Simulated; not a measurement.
`CCB(Cl)Cl` + H₂ → `CB(Cl)Cl` + CH₄ at 500 K and 1 bar (hydrogenolysis of a C–C bond).

Program: an electronic-structure code. Geometries: PBE0-D4/def2-TZVP. ΔE: electronic, gas phase. CBS: MP2 limit from def2 TZ/QZ plus the TZ coupled-cluster correction, frozen cores. This one scheme is used for every species. One conformer a species, not always the lowest.

```csv
species,CCSD(T)/CBS energy (Eh),H − E (kJ/mol),S (J/(mol·K))
`CCB(Cl)Cl`,-1023.56139,231.3,403.6
H₂,-1.17544,41.0,145.5
`CB(Cl)Cl`,-984.30310,146.9,364.5
CH₄,-40.46206,135.6,206.8
```

H − E and S are ideal-gas, rigid-rotor, harmonic terms from PBE0-D4/def2-TZVP, for one conformer and one mirror image of each species. For small species the MP2-based limit differs from directly extrapolated CCSD(T) by up to some mEh (0.8 for H₂); such offsets cancel only in part. 1 Eh = 2625.50 kJ/mol, R = 8.31446 J/(mol·K).

Question: By hand: ΔE, ΔH, ΔS and ΔG.

Answer: ΔE = (-984.30310) + (-40.46206) − (-1023.56139) − (-1.17544) = -0.02833 Eh = -74.4 kJ/mol. Δ(H − E) = 146.9 + 135.6 − 231.3 − 41.0 = 10.2, so ΔH = -64.2 kJ/mol. ΔS = 364.5 + 206.8 − 403.6 − 145.5 = 22.2 J/(mol·K). ΔG = -64.2 − 500 × (22.2)/1000 = -75.3 kJ/mol.

Question: By hand: the equilibrium constant, and the temperature at which ΔG would vanish if ΔH and ΔS stayed fixed.

Answer: log₁₀ K = −ΔG/(RT ln 10) = 7.9. ΔH and −TΔS have one sign here, so there is no such temperature.

ΔH outweighs TΔS. A doubt of 5 kJ/mol in ΔE shifts log₁₀ K by 0.5 here. Other conformers and mirror images would add mixing entropy, several J/(mol·K) or more a flexible species. Modes under 60 cm⁻¹, often nearly free rotors, make the harmonic entropy too high. These are equilibria of isolated gas molecules and say nothing of rates. Largest T1 diagnostic: 0.011 (customary marks: 0.02 for closed shells, 0.045 for open ones).

Wall times of runs on species here (2 to 10 atoms): PBE0-D4/def2-TZVP relaxation (4 runs), 0.15 to 51 s each; PBE0-D4/def2-TZVP vibrational analysis (4 runs), 0.15 s to 2.4 min each. They ran on 2 to 4 threads of Arm Neoverse V1 (where recorded). Some hosts were shared with other jobs. The program was a development build.
